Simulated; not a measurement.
Consider the cleavage of the Si–Si bond: `F[Si]([SiH3])(Cl)Cl` + acetic acid → `CC(=O)O[Si](F)(Cl)Cl` + SiH₄.

Computed with an electronic-structure code on PBE0-D4/def2-TZVP structures; ΔE is electronic, products minus reactants. CBS: MP2 limit from def2 TZ/QZ plus the TZ coupled-cluster correction, frozen cores. This one scheme is used for every species. DFT in def2-TZVPP. B3LYP here is the variant with VWN-RPA as its local correlation; programs differ in this. One conformer a species, not always the lowest.

```json
{"level": "CAM-B3LYP-D4", "ΔE (kJ/mol)": "-93.2", "difference from CCSD(T)/CBS": "-3.1"}
{"level": "ωB97X-V", "ΔE (kJ/mol)": "-86.4", "difference from CCSD(T)/CBS": "3.7"}
{"level": "PBE", "ΔE (kJ/mol)": "-59.1", "difference from CCSD(T)/CBS": "31.0"}
{"level": "B3LYP", "ΔE (kJ/mol)": "-81.5", "difference from CCSD(T)/CBS": "8.6"}
{"level": "r2SCAN0", "ΔE (kJ/mol)": "-86.5", "difference from CCSD(T)/CBS": "3.6"}
{"level": "CAM-B3LYP", "ΔE (kJ/mol)": "-90.3", "difference from CCSD(T)/CBS": "-0.2"}
{"level": "CCSD(T)/def2-SVP", "ΔE (kJ/mol)": "-91.7", "difference from CCSD(T)/CBS": "-1.6"}
{"level": "CCSD/def2-TZVPP", "ΔE (kJ/mol)": "-95.8", "difference from CCSD(T)/CBS": "-5.7"}
{"level": "CCSD(T)/def2-TZVPP", "ΔE (kJ/mol)": "-94.3", "difference from CCSD(T)/CBS": "-4.2"}
{"level": "HF/CBS(def2)", "ΔE (kJ/mol)": "-108.9", "difference from CCSD(T)/CBS": "-18.8"}
{"level": "CCSD(T)/CBS", "ΔE (kJ/mol)": "-90.1", "difference from CCSD(T)/CBS": "0"}
```

Largest T1 diagnostic among the species: 0.015.

The D4 term adds −5.0 kJ/mol with B3LYP and −2.9 kJ/mol with PBE0; it sums over pairs of atoms, weighted by their polarisabilities, and B3LYP, whose exchange is more repulsive, gets the larger term. Leaving LDA and LC-ωPBE aside and taking each functional with its dispersion term where it has one, the values, not all of them listed here, spread over 33.6 kJ/mol, from BHLYP-D4 to PBE-D4. LDA lies −8.9 kJ/mol from PBE without D4. From PBE to PBE0 (25 % exact exchange), in def2-TZVPP and without D4, ΔE moves by −9.6 kJ/mol.

CCSD(T)/CBS has its own doubt, a few kJ/mol and more with outer-core shells, so smaller differences from it don't rank the levels.

Wall-clock times of runs on species here (5 to 11 atoms): PBE-D4/def2-TZVPP single point (4 runs), 0.6 to 6.5 s each on 2 to 4 threads, plus one NVIDIA H100 GPU for one of the runs; PBE0-D4/def2-TZVPP single point (4 runs), 0.45 to 8.5 s each on 2 to 4 threads, plus one NVIDIA H100 GPU for one of the runs; LC-wPBE/def2-TZVPP single point, 11 s on one NVIDIA H100 GPU, with 2 threads; PBE0-D4/def2-TZVP vibrational analysis (4 runs), 9 s to 2.8 min each on 2 to 4 threads, plus one NVIDIA H100 GPU for one of the runs. The processor wasn't recorded. Some GPUs were shared with other jobs. The program was a development build.
